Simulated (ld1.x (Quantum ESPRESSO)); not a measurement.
**Scattering properties, TM semilocal potential for Np (Z = 93)**

- Element: neptunium
- Generator: ld1.x (Quantum ESPRESSO) 7.5
- Type: norm-conserving Troullier–Martins (semilocal form)
- Functional: LDA (PZ)
- Relativity: scalar-relativistic
- Frozen core: [Xe] 4f14 5d10
- Valence charge: 15
- Reference configuration: 5f4 6s2 6p6 6d1 7s0 7p0 (charge +2)
- Partial waves: 6s (bound): rc 1.55 bohr; 6d (bound): rc 3.40 bohr; 5f (bound): rc 1.00 bohr; 6p (bound): rc 2.15 bohr
- Local potential: the p channel
- Core correction: a·sin(br)/r model core, default radius (core density twice the valence density)

The phase is arctan(r·u′/u) with u = r·R(r), unwrapped; energies in Ry, scanned from -7 to 5 Ry. A pole is an energy at which the radial function vanishes at the test radius. The pseudo phase is shifted by a multiple of π to meet the all-electron one at the reference energy, and phase errors are pseudo minus all-electron; the curves can meet again beyond the range given. Levels narrower than the energy grid can be missing from the lists of poles. n/a: not evaluated, since a narrow level or a reset projector energy made the automatic matching unsafe.

```tsv
channel	radius (bohr)	reference energy (Ry)	poles, all-electron	poles, pseudo	unbroken range about the reference energy with phases within 0.05 rad	phase error 1 Ry above the reference energy (rad)
s	3.71	-4.67	-0.17, 4.70	-0.22, 4.36	n/a	n/a
p	3.71	-2.75	-2.71, 1.00	-2.71, 0.86	below -0.8	-0.001
d	3.71	-1.07	-0.73, 2.87	-0.73, 2.63	below 0.4	-0.007
f	3.71	-1.30	-1.28, 1.44	-1.28, 1.44	the whole range	+0.000
```

Phases in the d channel:

```
E (Ry)  all-electron  pseudo
 -7.00         1.461   1.461
 -6.74         1.458   1.458
 -6.48         1.456   1.456
 -6.22         1.453   1.453
 -5.96         1.450   1.450
 -5.70         1.446   1.446
 -5.44         1.443   1.443
 -5.18         1.439   1.439
 -4.92         1.434   1.434
 -4.66         1.429   1.429
 -4.40         1.424   1.424
 -4.14         1.418   1.418
 -3.88         1.411   1.411
 -3.62         1.403   1.403
 -3.36         1.393   1.393
 -3.10         1.381   1.381
 -2.84         1.367   1.367
 -2.58         1.349   1.349
 -2.32         1.323   1.323
 -2.06         1.286   1.286
 -1.80         1.222   1.222
 -1.54         1.077   1.076
 -1.28         0.409   0.406
 -1.02        -1.238  -1.238
 -0.76        -1.554  -1.554
 -0.50        -1.670  -1.672
 -0.24        -1.752  -1.756
  0.02        -1.840  -1.849
  0.28        -1.971  -1.994
  0.54        -2.241  -2.319
  0.80        -2.988  -3.238
  1.06        -3.957  -4.100
  1.32        -4.331  -4.396
  1.58        -4.485  -4.524
  1.84        -4.567  -4.597
  2.10        -4.620  -4.645
  2.36        -4.658  -4.681
  2.62        -4.688  -4.711
  2.88        -4.713  -4.738
  3.14        -4.737  -4.765
  3.40        -4.759  -4.793
  3.66        -4.783  -4.827
  3.92        -4.809  -4.871
  4.18        -4.841  -4.939
  4.44        -4.885  -5.065
  4.70        -4.951  -5.404
  4.96        -5.073  -6.551
```

Cost: the run behind this took 2.9 s on one thread (processor not recorded).
